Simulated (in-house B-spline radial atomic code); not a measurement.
Spin-orbit splittings of orbital energies (j = l + 1/2 less j = l - 1/2) and ratios of mean radii (lower j over upper j) along the 67-electron series, configuration [Kr] 4d10 4f14 5s2 5p5. Computed with a B-spline radial code for spherical atoms: Dirac-Hartree-Fock, average of the configuration, finite nuclei.

| ion | Z | splitting of 3d (eV) | radius ratio of 3d | splitting of 4f (eV) | radius ratio of 4f | splitting of 4d (eV) | radius ratio of 4d |
| --- | --- | --- | --- | --- | --- | --- | --- |
| Th23+ | 90 | 162.5 | 0.96335 | 10.063 | 0.98625 | 39.435 | 0.97227 |
| Pa24+ | 91 | 171.17 | 0.96249 | 10.819 | 0.98605 | 41.928 | 0.97181 |
| U25+ | 92 | 180.2 | 0.96163 | 11.615 | 0.98584 | 44.542 | 0.97133 |
| Np26+ | 93 | 189.59 | 0.96076 | 12.453 | 0.98561 | 47.28 | 0.97084 |
| Pu27+ | 94 | 199.35 | 0.95987 | 13.333 | 0.98538 | 50.145 | 0.97034 |
| Am28+ | 95 | 209.5 | 0.95898 | 14.257 | 0.98514 | 53.143 | 0.96983 |
| Cm29+ | 96 | 220.04 | 0.95807 | 15.227 | 0.9849 | 56.275 | 0.96931 |

**Question.** With what power of Z does the column «splitting of 4f (eV)» change over this range?

**Answer.** A fit of the logarithm of its size against log Z from Z = 90 to 96 has slope 6.42. An unscreened hydrogenic electron would give 4 at low Z; screening and relativity both raise the apparent power.

Cost: 7 timed runs behind this took 0.52 to 1.8 s of wall time each (median 0.95 s), on one thread (processor not recorded).
